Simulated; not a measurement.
Species: the bohrium ion Bh3+. Configuration: [Rn] 5f14 6d4 (the NIST ground configuration). Method: Dirac Kohn-Sham, Slater X-alpha with alpha = 0.566, spin-unpolarised, spherical densities, point nucleus; open shells fill j = l - 1/2 first; computed with a radial shooting solver on a logarithmic mesh with Libxc functionals.

Unscreened Slater integrals over Kohn-Sham orbitals (cm^-1). Large and small components are both included. Empty in this configuration: 6d5/2.

\begin{tabular}{lr}
integral & value \\ \hline
F0(6d3/2,6d3/2) & 103680 \\
F2(6d3/2,6d3/2) & 55327 \\
F0(6d3/2,5f7/2) & 128930 \\
F2(6d3/2,5f7/2) & 39795 \\
G3(6d3/2,5f7/2) & 14229 \\
G5(6d3/2,5f7/2) & 11079 \\
F0(6d3/2,5f5/2) & 129370 \\
F2(6d3/2,5f5/2) & 38788 \\
G1(6d3/2,5f5/2) & 15862 \\
G3(6d3/2,5f5/2) & 13231 \\
F0(6d3/2,6p3/2) & 117440 \\
F2(6d3/2,6p3/2) & 59175 \\
G1(6d3/2,6p3/2) & 70190 \\
G3(6d3/2,6p3/2) & 43844 \\
F0(6d3/2,6d5/2) & 100650 \\
F2(6d3/2,6d5/2) & 53588 \\
G2(6d3/2,6d5/2) & 53374 \\
G4(6d3/2,6d5/2) & 35654 \\
F0(5f7/2,5f7/2) & 233070 \\
F2(5f7/2,5f7/2) & 117250 \\
F4(5f7/2,5f7/2) & 77440 \\
F6(5f7/2,5f7/2) & 57242 \\
F0(5f7/2,5f5/2) & 236160 \\
F2(5f7/2,5f5/2) & 118800 \\
F4(5f7/2,5f5/2) & 78490 \\
G2(5f7/2,5f5/2) & 118500 \\
G4(5f7/2,5f5/2) & 78330 \\
G6(5f7/2,5f5/2) & 57922 \\
F0(5f7/2,6p3/2) & 165050 \\
F2(5f7/2,6p3/2) & 66060 \\
G2(5f7/2,6p3/2) & 34145 \\
G4(5f7/2,6p3/2) & 26552 \\
F0(5f7/2,6d5/2) & 122520 \\
F2(5f7/2,6d5/2) & 35521 \\
F4(5f7/2,6d5/2) & 17595 \\
G1(5f7/2,6d5/2) & 13976 \\
G3(5f7/2,6d5/2) & 11765 \\
G5(5f7/2,6d5/2) & 9245.4 \\
F0(5f5/2,5f5/2) & 239390 \\
F2(5f5/2,5f5/2) & 120520 \\
F4(5f5/2,5f5/2) & 79693 \\
F0(5f5/2,6p3/2) & 165980 \\
F2(5f5/2,6p3/2) & 64997 \\
G2(5f5/2,6p3/2) & 32024 \\
G4(5f5/2,6p3/2) & 25162 \\
F0(5f5/2,6d5/2) & 122890 \\
F2(5f5/2,6d5/2) & 34572 \\
F4(5f5/2,6d5/2) & 16865 \\
G1(5f5/2,6d5/2) & 12673 \\
G3(5f5/2,6d5/2) & 10914 \\
G5(5f5/2,6d5/2) & 8641.1 \\
F0(6p3/2,6p3/2) & 140560 \\
F2(6p3/2,6p3/2) & 76972 \\
F0(6p3/2,6d5/2) & 112780 \\
F2(6p3/2,6d5/2) & 55045 \\
G1(6p3/2,6d5/2) & 62298 \\
G3(6p3/2,6d5/2) & 39010 \\
F0(6d5/2,6d5/2) & 97927 \\
F2(6d5/2,6d5/2) & 52321 \\
F4(6d5/2,6d5/2) & 34930 \\
\end{tabular}

Timing: the run behind this took 0.18 s of wall time on one thread (processor not recorded).
